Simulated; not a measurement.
Input file:

```yaml
crystal:
  periodic: [false, false, false]
  atoms:
    - { symbol: Ta, position_ang: [0.0, 0.0, 0.0] }
    - { symbol: F, position_ang: [2.28, 0.0, 0.0] }
    - { symbol: O, position_ang: [0.0, 0.0, 2.02] }
    - { symbol: H, position_ang: [-0.2547, -0.9174, 2.3571] }
    - { symbol: F, position_ang: [0.0, 0.0, -1.93] }
    - { symbol: F, position_ang: [-0.965, 1.6714, 0.0] }
    - { symbol: O, position_ang: [-1.01, -1.7493, 0.0] }
    - { symbol: H, position_ang: [-1.6563, -1.7655, 0.776] }
    - { symbol: Si, position_ang: [0.9018, 2.2353, 1.5394] }
    - { symbol: H, position_ang: [1.32, 1.7795, 2.8618] }
    - { symbol: H, position_ang: [2.0309, 2.8684, 0.864] }
    - { symbol: H, position_ang: [-0.1844, 3.2008, 1.6792] }
    - { symbol: H, position_ang: [2.1331, 1.0549, 0.7264] }
basis:
  gaussian: { orbitals: def2-SVP }
hamiltonian:
  xc: hf
relax:
  f_tol: 0.15
  max_steps: 25
  restrain:
    - { distance: [0, 8], at: 2.56, k: 30.0 }
    - { distance: [12, 1], at: 0.92, k: 30.0 }
    - { distance: [0, 1], at: 3.13, k: 30.0 }
    - { distance: [12, 8], at: 2.66, k: 30.0 }
```

Launched with:

```bash
$ dft run input.yaml --threads 4 --pin off --max-ram 5120MiB --backend cpu --events-out ev --progress --plain --runs-dir out
```

Hardware: 4 threads of Intel(R) Xeon(R) Platinum 8259CL CPU @ 2.50GHz (Skylake/Cascade Lake), with other jobs on the host.

**Question.** Roughly how long does this run take, and how much memory?

**Answer.** 100 s, with a peak of 0.46 GiB, for 25 ionic steps.
